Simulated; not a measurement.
**A rate constant, worked out**

An elementary step of CH8N2Si, closed shell (CH₈N₂Si ([CH3][NH][SiH2][NH2]) → SiNH₃ ([NH][SiH2]) + CH₅N ([CH3][NH2]) (still joined by a long Si–N bond); Si–N, N–H broken or loosened, N–H formed or tightened). The start structure is the reactant molecule, and the electronic barrier above it is 2.197 eV by CCSD(T) at an estimated basis limit (MP2 extrapolated from triple and quadruple zeta, plus CCSD(T) − MP2 in triple zeta). Basis: def2-TZVPP and def2-QZVPP; cores frozen in the correlated methods. Extrapolation: Hartree–Fock as exp(−7.88 √X), correlation as X^−2.97. Harmonic wavenumbers at PBE0-D4/def2-TZVP, in cm⁻¹:

Start: 117, 123, 200, 246, 330, 414, 425, 619, 707, 775, 831, 884, 959, 973, 1105, 1145, 1162, 1412, 1456, 1491, 1514, 1576, 2170, 2185, 3006, 3065, 3117, 3614, 3638, 3714.

Saddle: 1264i, 128, 196, 242, 303, 522, 578, 647, 667, 794, 804, 914, 997, 1059, 1060, 1117, 1157, 1341, 1448, 1458, 1492, 1507, 1951, 2146, 2167, 3054, 3126, 3143, 3552, 3694.

Task: Work out the transition-state-theory rate constant at 900 K from these numbers alone (harmonic vibrations; rotation, path degeneracy and anharmonicity left out), and the Wigner tunnelling factor. Use 1 cm⁻¹ = 1.2398 × 10⁻⁴ eV and k_B = 8.617 × 10⁻⁵ eV/K.

Result: Zero-point energies, half the sums: start 42973/2 cm⁻¹ = 2.6640 eV; saddle, real modes only, 41264/2 cm⁻¹ = 2.5580 eV.
Barrier with zero-point energy: 2.197 + 2.5580 − 2.6640 = 2.0910 eV.
k_BT = 0.07756 eV, so the barrier is 26.96 k_BT.
Vibrational partition functions from the zero-point level, ln q = −Σ ln(1 − exp(−hν/k_BT)): start 11.612, saddle 9.595.
k = (k_BT/h) exp(ln q‡ − ln q) exp(−E0/k_BT), with log₁₀(k_BT/h in s⁻¹) = 13.27: log₁₀ k = 13.27 + (-2.017 − 26.96)/2.3026 = 0.69, so k ≈ 5 × 10^(0) s⁻¹.
Wigner factor: 1 + (hν‡/k_BT)²/24 = 1 + (2.02)²/24 = 1.17. A change of 1 kcal/mol (0.043 eV) in the barrier would change k by a factor of 1.7 at this temperature.

No T1 diagnostic of these runs exceeds 0.013.

Labels in which every atom is bracketed show which atoms are joined, not bond orders.

For scale, one of the runs: CCSD(T)/def2-TZVPP, 247 basis functions (an equivalent command: `dft run in.yaml --threads 4`). Hardware: 4 CPU threads, shared host. Wall time 100 s; peak host memory 5.1 GiB.
